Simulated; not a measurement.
Harmonic frequencies (cm⁻¹) at PBE0-D4/def2-TZVP from the program: 68, 71, 142, 173, 203, 305, 372, 418, 676, 720, 764, 838, 875, 951, 1061, 1168, 1190, 1269, 1333, 1351, 1414, 1437, 1446, 1459, 1463, 1843, 3034, 3043, 3046, 3098, 3110, 3143, 3144.

Each molecule was computed in one conformer, which needn't be the lowest.

**Question.** Which molecule is it?
A. `CB(C)OC=O`
B. `CBOC(C)=O`
C. `[SiH3][SiH]1B[SiH2]1`
D. `FC1(F)NCN1`

**Answer.** A.

Wall times of runs on species here: PBE0-D4/def2-TZVP vibrational analysis (4 runs), 78 s to 3.7 min each. They ran on 2 to 4 threads of various Arm Neoverse and Intel Xeon processors (where recorded). Some shared hosts; development build.
